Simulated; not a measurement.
Species: Am XXI. Configuration: [Xe] 4f14 5d7. All-electron calculation, scalar-relativistic Kohn-Sham, SCAN, spin-polarised, spherical densities, finite nucleus; open shells are filled with parallel spins first (spin-orbit coupling, left out, can overturn this in heavy ions); meta-GGA in the generalised Kohn-Sham scheme; Fermi nuclear charge, rms radius 5.9048 fm. Program: a radial shooting solver on a logarithmic mesh with Libxc functionals.

Radial electron density D(r) = 4 pi r^2 rho(r):

| r (bohr) | D(r) (e/bohr) | spin D(r) |
|---|---|---|
| 0.001535 | 43.83 | -0.000289 |
| 0.001759 | 51.09 | -0.000333 |
| 0.002015 | 59.17 | -0.000381 |
| 0.00229 | 67.47 | -0.000428 |
| 0.002624 | 76.95 | -0.000480 |
| 0.003006 | 86.94 | -0.000531 |
| 0.003417 | 96.57 | -0.000577 |
| 0.003914 | 106.7 | -0.000620 |
| 0.004485 | 116.3 | -0.000654 |
| 0.005097 | 124.4 | -0.000673 |
| 0.005839 | 131.4 | -0.000675 |
| 0.00669 | 136.3 | -0.000651 |
| 0.007604 | 138.5 | -0.000593 |
| 0.008711 | 138.3 | -0.000470 |
| 0.009981 | 135.5 | -0.000235 |
| 0.01134 | 131.3 | 0.000186 |
| 0.013 | 126.2 | 0.00108 |
| 0.01489 | 122.3 | 0.00275 |
| 0.01692 | 121.4 | 0.00582 |
| 0.01939 | 125.0 | 0.0119 |
| 0.02221 | 134.2 | 0.0232 |
| 0.02525 | 147.4 | 0.0416 |
| 0.02892 | 163.8 | 0.0746 |
| 0.03314 | 178.7 | 0.128 |
| 0.03766 | 187.3 | 0.204 |
| 0.04315 | 187.4 | 0.319 |
| 0.04943 | 178.1 | 0.469 |
| 0.05618 | 164.6 | 0.637 |
| 0.06437 | 152.3 | 0.816 |
| 0.07375 | 149.3 | 0.950 |
| 0.08382 | 157.1 | 0.979 |
| 0.09603 | 171.8 | 0.858 |
| 0.11 | 182.0 | 0.573 |
| 0.125 | 177.8 | 0.238 |
| 0.1433 | 157.3 | -0.00769 |
| 0.1641 | 130.9 | 0.0830 |
| 0.1865 | 114.6 | 0.549 |
| 0.2137 | 114.5 | 1.29 |
| 0.2448 | 125.9 | 1.86 |
| 0.2783 | 132.5 | 1.82 |
| 0.3188 | 123.1 | 1.10 |
| 0.3653 | 97.93 | 0.195 |
| 0.4151 | 71.27 | -0.00129 |
| 0.4756 | 51.33 | 0.986 |
| 0.5449 | 42.18 | 2.99 |
| 0.6193 | 38.32 | 4.91 |
| 0.7096 | 32.87 | 5.82 |
| 0.8129 | 23.97 | 5.17 |
| 0.9239 | 14.69 | 3.63 |
| 1.059 | 6.962 | 1.93 |
| 1.213 | 2.554 | 0.778 |
| 1.378 | 0.7675 | 0.251 |
| 1.579 | 0.1578 | 0.0545 |
| 1.809 | 0.02280 | 0.00816 |
| 2.056 | 0.002559 | 0.000933 |
| 2.356 | 0.0001606 | 0.0000587 |

D(r) has 4 maxima, at r = 0.00804, 0.0405, 0.114, 0.278 bohr, and minima at 0.0164, 0.0714, 0.199 bohr, inside which lie 1.83, 10.81, 30.09 electrons.

Time and hardware: the run behind this took 0.24 s on one thread (processor not recorded).
